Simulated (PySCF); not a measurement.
C4HF3.
SMILES: `FC(=C(F)C#C)F`

The calculation used EOM-IP-CCSD/aug-cc-pVDZ in PySCF, restricted Hartree–Fock reference, 7 core orbitals frozen, non-relativistic, gas phase, PBE0-D3(BJ)/def2-SVP geometry.

Hartree–Fock orbital energies give these Koopmans values (eV): HOMO 9.84, HOMO-1 11.77, HOMO-2 13.11, HOMO-3 17.39, HOMO-4 18.85, HOMO-5 19.41, HOMO-6 19.47, HOMO-7 19.63.

Problem. What vertical ionisation energies does EOM-IP-CCSD give?

Solution. 
```tsv
leading hole (HF orbital)	Koopmans (eV)	EOM-IP-CCSD (eV)	change (eV)	one-hole share
HOMO	9.84	9.63	-0.21	0.96
HOMO-1	11.77	11.68	-0.09	0.96
HOMO-2	13.11	12.40	-0.71	0.94
HOMO-3	17.39	14.88	-2.51	0.95
HOMO-4	18.85	16.00	-2.85	0.94
HOMO-6	19.47	16.56	-2.91	0.94
HOMO-5	19.41	16.74	-2.67	0.94
HOMO-7	19.63	16.80	-2.83	0.94
```

Problem. Does the order of the lines follow the orbital energies?

Solution. No: the HOMO-6 hole (16.56 eV) falls below the HOMO-5 hole (16.74 eV). The corrections run from -2.91 to -0.09 eV, with a mean of -1.85 eV over the 8 lines; no line lies above its Koopmans value. Koopmans values leave out both the relaxation of the orbitals and the change in correlation energy.

Problem. At what kinetic energies would He I light (21.22 eV) eject these electrons?

Solution. 11.59 eV (HOMO), 9.54 eV (HOMO-1), 8.82 eV (HOMO-2), 6.34 eV (HOMO-3), 5.22 eV (HOMO-4), 4.66 eV (HOMO-6), 4.48 eV (HOMO-5), 4.42 eV (HOMO-7).

Problem. What total energy has the lowest final state, and which wavelength reaches it?

Solution. E(CCSD) + ionisation energy = -451.43561 + 0.35400 = -451.08161 Eh, at the geometry of the initial state. The threshold wavelength is 1239.84 eV nm/9.63 eV = 128.7 nm.

Lines less than 0.15 eV apart could change places at a higher level. One root was sought for each valence orbital with −ε under 21 eV, eight at most, so deeper holes and satellites are missing; no vibrational structure.

The PySCF run behind this (8 atoms in its input) took 15 min on one thread (processor not recorded).
